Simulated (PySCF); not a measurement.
**ThC at r²SCAN**

Level: r²SCAN. PySCF, spin-free X2C with a Gaussian nucleus, basis sets Th ANO-RCC-VDZP, C ANO-RCC-VDZP.

```json
{"state": "triplet, about 0.3 electrons in the 5f shell (Mulliken)", "bond length": "1.985 Å", "harmonic wavenumber": "849 cm⁻¹", "force constant": "4.84 mdyn/Å", "rotational constant Be": "0.3750 cm⁻¹", "anharmonicity ωexe": "2.90 cm⁻¹", "vibration–rotation constant αe": "0.00174 cm⁻¹", "bond order (Mayer)": "3.19", "dipole moment (positive dipole means Th(−)C(+))": "-4.75 D"}
```

These are scalar-relativistic numbers at best; spin–orbit coupling would shift them, the dissociation energy most. With d or f electrons several states lie close, and the lowest PBE0 determinant need not be the measured ground state.
